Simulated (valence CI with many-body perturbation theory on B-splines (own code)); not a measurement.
The numbers below are computed, except where a source is named.
**Ds LXXVIII: what the settings do**

Method: configuration interaction combined with many-body perturbation theory (CI+MBPT): five valence electrons over a frozen Dirac-Fock core [Ar] 3d10, radial functions for each j: 6 s, 6 p, 5 d, 3 f, 1 g, with the one-electron correlation potential Σ1, the two-electron term Σ2, the three-electron term Σ3, Breit, model QED; selected CI, second order for the rest, scaled by the run's own slope (own B-spline code, finite nucleus).

No measured spectrum was set against this ion. As an estimate, large intervals hold to a few tenths of a per cent, small ones and those within an open d or f shell to about a per cent. Among the levels kept, up to 470 cm⁻¹ of a level comes from second order outside the variational space, and about a tenth of that is noise between levels of different J, which matters for small intervals.

The reference run has the lowest level (4s^2 4p1/2^2 4p3/2) J=3/2 and an ionisation energy of 6281.71 eV. Its largest variational space holds 10000 state functions.

Levels are named by their leading jj configuration (3d3/2^4 stands for four electrons in 3d with j = 3/2), which in mixed levels can hold well under half, so a name can repeat and another be missing. Letters in brackets count levels of one name in rising energy.

Changed runs:
A. correlating orbitals by l 3 3 3 2 1 → 4 4 3 0 0; factor on the speed of light 1 → 10; QED terms on → off
B. Breit term on → off; three-electron term on → off
C. three-electron term on → off; scale of Σ1 1 → 0; scale of Σ2 1 → 0
D. scale of Σ2 1 → -1 (bad on purpose)

Excitation energies of the reference run in cm⁻¹, and shifts in cm⁻¹:

| Level | Reference | B | C | D |
| --- | --- | --- | --- | --- |
| (4s^2 4p1/2^2 4d3/2) J=3/2 | 2344740 | +1359 | +6497 | +5464 |
| (4s^2 4p1/2^2 4d5/2) J=5/2 | 3709230 | +21345 | +9091 | +15023 |
| (4s^2 4p1/2^2 4f5/2) J=5/2 | 6209200 | +31858 | +12408 | +15263 |
| (4s^2 4p1/2^2 4f7/2) J=7/2 | 6649200 | +44996 | +10668 | +14536 |
| (4s^2 4p1/2 4p3/2^2) J=3/2 | 6786360 | +73698 | -13491 | -12534 |
| (4s^2 4p1/2 4p3/2^2) J=5/2 | 6858320 | +75862 | -12229 | -10763 |
| (4s^2 4p1/2 4p3/2^2) J=1/2 | 6954550 | +73245 | -11354 | -9225 |
| (4s 4p1/2^2 4p3/2^2) J=5/2 | 8459130 | +29195 | -9954 | -9164 |
| (4s 4p1/2^2 4p3/2^2) J=1/2 | 8675140 | +28263 | -5853 | -2052 |
| (4s 4p1/2^2 4p3/2^2) J=3/2 | 8687130 | +31676 | -3561 | +2432 |
| (4s^2 4p1/2 4p3/2 4d3/2) J=5/2 [a] | 9110480 | +77570 | -7540 | -7885 |
| (4s^2 4p1/2 4p3/2 4d3/2) J=3/2 [a] | 9126010 | +75847 | -6528 | -5822 |
| Ionisation energy (eV) | 6281.71 | +6.94 | -2.09 | -1.59 |

Run A ends with another lowest level, (4s^2 4p1/2 4p3/2^2) J=3/2, and an ionisation energy of 6091.00 eV.

Time and hardware: 4 timed runs behind this took 20 to 26 s of wall time each, on one thread of Intel Xeon 6975P-C (Granite Rapids). The hosts were shared, so the times are rough.
